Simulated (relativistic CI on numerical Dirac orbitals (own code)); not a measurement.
## Slater and spin-orbit integrals, Ds55+

These numbers are calculated, not measured: Dirac-Coulomb-Breit CI, KLI orbitals optimised for each configuration, a model potential for QED, unscaled Slater integrals (own radial code, finite nucleus).

Slater integrals F^k, G^k are unscaled and averaged over j, outside the closed core [Ar] 3d10; ζ comes from projecting the Hamiltonian with its Breit term on Σ l·s of the shell.

- 4s²4p⁶4d¹⁰4f⁹: F^2(4f,4f) = 444010, F^4(4f,4f) = 291130, F^6(4f,4f) = 213470, ζ(4f) = 84658 cm⁻¹; <r>(4f) = 0.2394, <r^2>(4f) = 0.06514 (bohr units).
- 4s²4p⁶4d⁹4f¹⁰: ζ(4d) = 395910, F^2(4f,4f) = 443460, F^4(4f,4f) = 290740, F^6(4f,4f) = 213180, F^2(4d,4f) = 389200, F^4(4d,4f) = 252260, G^1(4d,4f) = 389870, G^3(4d,4f) = 271070, G^5(4d,4f) = 199810, ζ(4f) = 84205 cm⁻¹; <r>(4d) = 0.258, <r^2>(4d) = 0.07635, <r>(4f) = 0.2397, <r^2>(4f) = 0.06528 (bohr units).
- 4s²4p⁵4d¹⁰4f¹⁰: ζ(4p) = 3.8682e+06, F^2(4f,4f) = 443530, F^4(4f,4f) = 290800, F^6(4f,4f) = 213220, F^2(4p,4f) = 400780, G^2(4p,4f) = 317870, G^4(4p,4f) = 232820, ζ(4f) = 84045 cm⁻¹; <r>(4p) = 0.2506, <r^2>(4p) = 0.07179, <r>(4f) = 0.2396, <r^2>(4f) = 0.06526 (bohr units).

Averages of the first 8 configurations, taken without configuration mixing, which lowers the lowest level and can move excited configurations by several eV; other configurations of the list can lie among them:

| Configuration | Parity | States | Average energy above the lowest level (eV) |
| --- | --- | --- | --- |
| 4s²4p⁶4d¹⁰4f⁹ | odd | 2002 | 94.7 |
| 4s²4p⁶4d⁹4f¹⁰ | even | 10010 | 615.2 |
| 4s²4p⁵4d¹⁰4f¹⁰ | odd | 6006 | 1292.1 |
| 4s²4p⁶4d¹⁰4f⁷5s² | odd | 3432 | 1170.6 |
| 4s4p⁶4d¹⁰4f¹⁰ | even | 2002 | 2009.3 |
| 4p⁶4d¹⁰4f¹¹ | odd | 364 | 3928.8 |
| 4p⁶4d¹⁰4f¹⁰5s | even | 2002 | 4460.5 |
| 4p⁶4d¹⁰4f⁹5s² | odd | 2002 | 5010.1 |

Cost: the run behind this took 3.3 s on one thread (processor not recorded).
